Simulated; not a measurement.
The gallium ion Ga14+, 17 electrons, occupied as [Ne] 3s2 3p5.

Method: scalar-relativistic Kohn-Sham, AM05, spin-unpolarised, spherical densities, finite nucleus; Fermi nuclear charge, rms radius 3.9973 fm; computed with a radial shooting solver on a logarithmic mesh with Libxc functionals.

Energy parts (eV):
| part | energy |
|---|---|
| total | -50304.859 |
| kinetic | 51207.970 |
| electron-nucleus | -112942.122 |
| Hartree | 13003.117 |
| exchange-correlation | -1573.824 |

Orbitals (lengths in bohr, moments of r in powers of bohr; r(max) is where P^2 peaks):
1s: occ. 2; eigenvalue (eV) -10682.06; <r^2> 0.003187; r(max) 0.03183
2s: occ. 2; eigenvalue (eV) -1731.538; <r^2> 0.05535; r(max) 0.1824
2p: occ. 6; eigenvalue (eV) -1570.540; <r^2> 0.04398; r(max) 0.1464
3s: occ. 2; eigenvalue (eV) -543.6375; <r^2> 0.3728; r(max) 0.5275
3p: occ. 5; eigenvalue (eV) -493.0793; <r^2> 0.3712; r(max) 0.5167
3d: occ. 0; eigenvalue (eV) -416.9135; <r^2> 0.3239; r(max) 0.4359
4s: occ. 0; eigenvalue (eV) -253.1450; <r^2> 1.510; r(max) 1.139

The highest occupied level is 3p at -493.08 eV. For comparison, the ionisation energy in NIST's Atomic Spectra Database is 508.8 eV (semi-empirical). In exact Kohn-Sham theory the highest level is minus the ionisation energy, but local and semilocal functionals leave it too shallow, through self-interaction and a potential that decays too fast; potentials with the right tail come closer.

Beside tabulated values, note that spin-unpolarised runs miss the spin-polarisation part of the exchange energy of open shells.

Run time: the calculation behind this took 0.04 s on one thread (processor not recorded).
